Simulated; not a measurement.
Question: Isoelectronic series with 23 electrons, all held in the configuration [Ar] 3d3 4s2, which need not be the ground one along the series. Method: Dirac Kohn-Sham, LDA (Slater exchange, Perdew-Wang correlation), spin-unpolarised, spherical densities, finite nucleus; open shells fill j = l - 1/2 first; Fermi nuclear charge, rms radius of each element as measured or else 0.836 A^(1/3) + 0.57 fm; computed with a radial shooting solver on a logarithmic mesh with Libxc functionals. Total energies (hartree) and mean radii <r> (bohr) (* marks an orbital that is empty in some or all of the ions):

ion,E (hartree),3d5/2*,4s1/2,3d3/2,3p3/2,3p1/2
V,-947.07508,1.450,3.324,1.444,1.021,1.012
Ga8+,-1911.62088,0.5965,1.385,0.5943,0.6148,0.6072
Ag24+,-4940.76131,0.3052,0.6901,0.3026,0.3402,0.3315
Cs32+,-7035.2465,0.2465,0.5511,0.2436,0.2777,0.2681
Eu40+,-9545.8389,0.2069,0.4568,0.2036,0.2342,0.2235
Au56+,-15951.1251,0.1565,0.3354,0.1524,0.1774,0.1641
Fr64+,-19943.5895,0.1394,0.2934,0.1349,0.1578,0.1429
Am72+,-24559.0940,0.1256,0.2588,0.1207,0.1417,0.1252
Lr80+,-29909.9600,0.1142,0.2294,0.1090,0.1284,0.1100
Rg88+,-36159.4223,0.1047,0.2040,0.09903,0.1171,0.09639

Estimate the row of Lu48+.

Answer: E (hartree) -12503.8443; 3d5/2* 0.1782; 4s1/2 0.3881; 3d3/2 0.1745; 3p3/2 0.2021; 3p1/2 0.1901.

Timing: 11 timed runs behind this needed 0.08 to 0.09 s of wall time each (median 0.08 s), on one thread (processor not recorded).
